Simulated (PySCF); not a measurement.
# Quadrupole couplings in `[PH3]->[Pt+]1234([Br])<-[cH]5[cH]->1[cH]->2[cH-]->3[cH]->45`, C$_{5}$H$_{8}$BrPPt

Geometry:
| atom | x (Å) | y (Å) | z (Å) |
| --- | --- | --- | --- |
| Pt1 | 0.238 | -0.265 | -0.658 |
| C2 | -0.734 | -0.111 | 1.343 |
| C3 | -0.172 | 1.239 | 1.429 |
| C4 | 1.194 | 1.128 | 1.331 |
| C5 | 1.528 | -0.293 | 1.215 |
| C6 | 0.346 | -1.050 | 1.415 |
| H7 | -1.787 | -0.355 | 1.486 |
| H8 | -0.754 | 2.159 | 1.452 |
| H9 | 1.912 | 1.943 | 1.253 |
| H10 | 2.539 | -0.694 | 1.159 |
| H11 | 0.269 | -2.131 | 1.510 |
| Br12 | 1.961 | -0.270 | -2.405 |
| P13 | -1.301 | -0.311 | -2.252 |
| H14 | -0.862 | -0.041 | -3.571 |
| H15 | -2.425 | 0.552 | -2.171 |
| H16 | -1.987 | -1.535 | -2.468 |

[PySCF 2.14.0: field gradients with picture change; PBE0/pcSseg-1 (x2c-TZVPall-2c with s functions decontracted on Br, x2c-TZVPall-2c with s functions decontracted on Pt, pcSseg-1 with s functions decontracted on P), 2c X2C, spin–orbit coupling included (SNSO), isolated molecule, Gaussian nuclear model, structure from PBE0-D3(BJ)/def2-SVP]

Quadrupole moments (barn): 79Br 0.313.

Q: Give Vzz, the asymmetry η and eQq/h.

A: 
| nucleus | atoms | Vzz (au) | η | eQq/h (MHz) |
| --- | --- | --- | --- | --- |
| 79Br | Br12 | 5.486 | 0.06 | 403.5 |

Q: Where would the pure NQR of 79Br at Br12 lie?

A: I = 3/2: ν = ½|eQq/h|(1 + η²/3)^½ = 202 MHz, an estimate for the free molecule; solids mostly lie some per cent lower.

Q: What do the heavy atoms' gradients become without picture change?

A: 
```
atoms  with picture change  without
  Pt1               -2.514   -2.855
 Br12                5.486    5.669
```

Vzz in au. Without picture change the untransformed operator acts on decoupled orbitals, whose amplitude near the nucleus is too large.

Run time: the PySCF run behind this (16 atoms in its input) took 22 min of wall time on one thread of Arm Neoverse V2, with a peak memory of 2.8 GiB. The host was shared with other jobs.
